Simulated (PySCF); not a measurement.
C₃H₆FNSi, SMILES C#C[C@H](N)[SiH2]F. Heavy atoms are numbered as in [CH:1]#[C:2][C@H:3]([NH2:4])[SiH2:5][F:6]. Hydrogens are named by the atom that carries them.

Geometry optimised at PBE-D3(BJ)/def2-SVP. The structure was generated by enumeration; whether it is a known compound was not checked. Other conformers were not sampled.

All values below come from PBE/def2-TZVP run with PySCF.

ESP charges are fitted to the potential on shells at 1.4 to 2.0 van der Waals radii. Atomic charges (e), one atom of each kind:

| atom | ESP fit | IAO | meta-Löwdin | Löwdin | Mulliken |
|---|---|---|---|---|---|
| C1 (CH) | -0.40 | -0.25 | -0.22 | -0.10 | -0.18 |
| C2 | -0.08 | -0.03 | -0.04 | -0.12 | -0.03 |
| C3 (CH) | 0.29 | -0.29 | -0.22 | -0.42 | -0.12 |
| N4 (NH2) | -0.80 | -0.55 | -0.48 | -0.12 | -0.44 |
| Si5 (SiH2) | 0.23 | 1.02 | 0.87 | 0.23 | 0.42 |
| F6 | -0.23 | -0.53 | -0.49 | -0.02 | -0.31 |
| H on C1 | 0.30 | 0.20 | 0.18 | 0.13 | 0.16 |
| H on C3 | 0.10 | 0.18 | 0.15 | 0.17 | 0.12 |
| H on N4 | 0.34 | 0.25 | 0.22 | 0.16 | 0.22 |
| H on Si5 | -0.03 | -0.13 | -0.10 | -0.03 | -0.03 |

Computed Mayer and Wiberg (Löwdin basis) orders of the bonds:
```json
[
 {"bond": "C1–C2", "Mayer": "2.68", "Wiberg": "2.90"},
 {"bond": "C2–C3", "Mayer": "1.17", "Wiberg": "1.32"},
 {"bond": "C3–N4", "Mayer": "1.03", "Wiberg": "1.39"},
 {"bond": "C3–Si5", "Mayer": "0.99", "Wiberg": "1.01"},
 {"bond": "Si5–F6", "Mayer": "1.08", "Wiberg": "1.67"}
]
```
